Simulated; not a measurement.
Gas-phase electronic energies from the program, PBE0-D4/def2-TZVP geometries. CBS: MP2 limit from def2 TZ/QZ plus the TZ coupled-cluster correction, frozen cores. Functionals use def2-TZVPP. B3LYP here is the variant with VWN-RPA as its local correlation; programs differ in this. One conformer a species, not always the lowest.

Reaction (isomerisation): `C=CB(C)[SiH3]` → `BC(=C)C[SiH3]`

| level | ΔE (eV) |
| --- | --- |
| PBE-D4 | 0.37 |
| B3LYP-D4 | 0.27 |
| r2SCAN | 0.33 |
| PBE0 | 0.34 |
| CCSD(T)/def2-TZVPP | 0.24 |
| HF/def2-QZVPP | 0.17 |
| MP2/CBS(def2) | 0.16 |
| CCSD/CBS(def2) | 0.24 |

(1) What does CCSD(T)/CBS give? (Best estimate.)

Largest T1 diagnostic among the species: 0.012.

Answers

(1) The calculation gave: +0.24 eV. The listed levels differ from it by 0.13, 0.03, 0.09, 0.10, 0.00, -0.07, -0.08, 0.00 eV.

From PBE to PBE0 (25 % exact exchange), in def2-TZVPP and without D4, ΔE moves by −0.04 eV. The D4 term adds −0.03 eV with B3LYP and −0.02 eV with PBE0; it sums over pairs of atoms, weighted by their polarisabilities, and B3LYP, whose exchange is more repulsive, gets the larger term.

CCSD(T)/CBS has its own doubt, a few kJ/mol and more with outer-core shells, so smaller differences from it don't rank the levels.

Wall-clock times of runs on species here (14 atoms): PBE-D4/def2-TZVPP single point (2 runs), 2.2 to 3.2 s each; B3LYP-D4/def2-TZVPP single point (2 runs), 3.3 to 5.5 s each; PBE0-D4/def2-TZVP relaxation (2 runs), 25 to 63 s each; PBE0-D4/def2-TZVP vibrational analysis, 3.2 min. They ran on 4 threads of Arm Neoverse V1 or Intel Xeon 6975P-C. The hosts were shared with other jobs. The program was a development build.
